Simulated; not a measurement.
A set of 12 reactions (ligand exchange), with CCSD(T)/CBS values in kJ/mol:

```csv
reaction,ΔE
`[SiH3][SiH2][SiH2][GeH2][SiH2][SiH3]` + `[SH][AlH][SH]` → `[SiH3][S][AlH][SH]` + `[SiH3][SiH2][GeH2][SiH2][SiH3]`,-50.8
`NC[SiH3]` + `[OH][SnH2][OH]` → `[OH][SnH2][O][SiH3]` + CH₃NH₂,-118.9
`[BH2][GeH2][OH]` + `CC(O)[SiH3]` → `BOC(C)[SiH3]` + `[OH][GeH3]`,-160.8
`CN[Si](Cl)(Cl)Cl` + CH₃OH → `CO[Si](Cl)(Cl)Cl` + CH₃NH₂,-38.8
`F[SiH2]N[SiH2][SiH3]` + `[NH2][AlH2]` → `[AlH2][NH][SiH3]` + `F[SiH2]N[SiH3]`,-55.5
`B[CH2][GeH2][SiH3]` + `ClB[SeH]` → `[SiH3][Se]BCl` + `B[CH2][GeH3]`,-40.6
`C[As](C)[SiH3]` + `CO[SiH](O)Br` → `CO[SiH](Br)O[SiH3]` + `C[AsH]C`,-76.3
`C#C[Si](Cl)(Cl)Cl` + NH₃ → `N[Si](Cl)(Cl)Cl` + `C#C`,-31.4
`CC[BH][GeH3]` + `N[SiH3]` → `CCBN[SiH3]` + GeH₄,-141.6
`BN([SiH2][SiH3])[SiH2]Cl` + `OCO` → `BOCO` + `[SiH3][SiH2]N[SiH2]Cl`,-15.6
`C=C=[C](F)[SnH3]` + `OBO` → `OB[O][SnH3]` + `C=C=CF`,-43.0
`[BH2][GeH2][OH]` + `N[SiH2]CO` → `BN[SiH2]CO` + `[OH][GeH3]`,-143.9
```

Isolated molecules relaxed with PBE0-D4/def2-TZVP; ΔE leaves out vibrations. CCSD(T)/CBS is the MP2 limit (def2-TZVPP, def2-QZVPP) plus CCSD(T) − MP2 in def2-TZVPP, frozen cores. This one scheme is used for every species. DFT in def2-TZVPP. B3LYP here is the variant with VWN-RPA as its local correlation; programs differ in this. Elements past krypton have def2 core potentials. For As, Br, Ge, Se, Sn outer-core shells are correlated without core-valence functions, which leaves a few kJ/mol of doubt a bond. Scalar relativity is left out up to krypton. One conformer a species, not always the lowest.

(1) Give the mean, mean absolute and largest difference (level minus CCSD(T)/CBS, kJ/mol) for: PBE-D4, r2SCAN-D4, PBE0-D4, B3LYP-D4, ωB97M-V, B2PLYP, PBE, r2SCAN, B3LYP, MP2/def2-TZVPP, SCS-MP2/def2-TZVPP, CCSD/def2-TZVPP, MP2/def2-QZVPP, CCSD/CBS(def2). (An estimate is asked.)

The largest T1 diagnostic in the set is 0.014, for `OB[O][SnH3]` (customary mark 0.02).

CCSD(T)/CBS is a level of theory with its own doubt, and the functionals carry their triple-zeta basis error, so these figures describe this set and don't rank the functionals.

Answers

(1) The calculation gave: 
```csv
level,mean,mean absolute,largest
PBE-D4,8.9,9.1,22.2
r2SCAN-D4,1.0,3.6,7.7
PBE0-D4,5.8,5.8,15.1
B3LYP-D4,-1.2,3.0,-8.4
ωB97M-V,-1.7,3.1,-6.0
B2PLYP,-3.7,3.8,-8.4
PBE,8.0,8.7,21.3
r2SCAN,0.7,3.4,7.1
B3LYP,-2.6,3.4,-9.6
MP2/def2-TZVPP,-2.5,4.8,-8.8
SCS-MP2/def2-TZVPP,-4.9,5.8,-11.5
CCSD/def2-TZVPP,-1.7,2.3,-6.4
MP2/def2-QZVPP,-2.8,4.4,-8.6
CCSD/CBS(def2),-1.3,2.0,-4.8
```

Wall-clock times of runs on species here (4 to 20 atoms): PBE-D4/def2-TZVPP single point (45 runs), 0.4 to 8 s each on 2 to 8 threads, plus one NVIDIA H100 GPU for 4 of the runs; r2SCAN-D4/def2-TZVPP single point (45 runs), 0.65 to 8.5 s each on 2 to 8 threads, plus one NVIDIA H100 GPU for 4 of the runs; CCSD(T)/def2-QZVPP single point (11 runs), 3.1 to 87 s each on 2 to 4 threads, plus one NVIDIA H100 GPU for 4 of the runs; PBE0-D4/def2-TZVP vibrational analysis (29 runs), 6 s to 6.3 min each on 2 to 8 threads, plus one NVIDIA H100 GPU for one of the runs. They ran on various AMD EPYC, Arm Neoverse and Intel Xeon processors (where recorded). Some hosts and some GPUs were shared with other jobs. The program was a development build.
